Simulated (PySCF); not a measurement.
SMILES [NH2][W]([NH2])(=[S])=[S], H₄N₂S₂W: shieldings with and without spin–orbit coupling

Bonds: W1-S2 2.137 Å, W1-S3 2.136 Å, W1-N4 1.933 Å, W1-N7 1.933 Å. N4 carries H5, H6; N7 carries H8, H9.

[PySCF 2.14 with density-fitted X2C routines: GIAO shieldings; PBE0/pcSseg-1 (x2c-TZVPall-2c with s functions decontracted on W, pcSseg-1 with s functions decontracted on S), no solvent, Gaussian nuclear model, PBE0-D3(BJ)/def2-SVP geometry]

Equivalent atoms are averaged.

Isotropic shieldings, spin-free X2C:
| atoms | σ (ppm) |
| --- | --- |
| W1 | -1625 |
| S2/S3 | -565.5 |
| N4/N7 | 126.0 |
| H5/H6/H8/H9 | 26.01 |

(1) Give the shieldings of the two-component calculation and the changes.

(2) How much does spin–orbit coupling lower the total energy, and what happens to the HOMO–LUMO gap?

Answers

(1) 
```json
{"atoms": "W1", "place against the nearest atom past Zn": "itself", "spin change": "+3147", "σ, full (ppm)": "1521"}
{"atoms": "S2/S3", "place against the nearest atom past Zn": "bonded", "spin change": "+26.0", "σ, full (ppm)": "-539.6"}
{"atoms": "N4/N7", "place against the nearest atom past Zn": "bonded", "spin change": "-19.5", "σ, full (ppm)": "106.5"}
{"atoms": "H5/H6/H8/H9", "place against the nearest atom past Zn": "2 bonds away", "spin change": "+0.15", "σ, full (ppm)": "26.16"}
```

Spin change: spin–orbit X2C less spin-free X2C; at a heavy nucleus it also holds the spin-dependent field terms, which shield all compounds of the element alike (a few ppm at F already). At H5/H6/H8/H9 (2 bonds away): shielded by 0.15 ppm, so its chemical shift falls against a spin-free estimate.

(2) With screened-nuclear spin–orbit coupling the energy falls by 323.4 eV, nearly all of it in the cores of the heavy atoms; the gap goes from 4.57 to 4.55 eV.

Of two timed runs behind this (inputs of 9 atoms), the shorter needed 2 min of wall time and the longer 8.3 min, on one thread of Arm Neoverse V1. The hosts were shared with other jobs, which can slow a run.
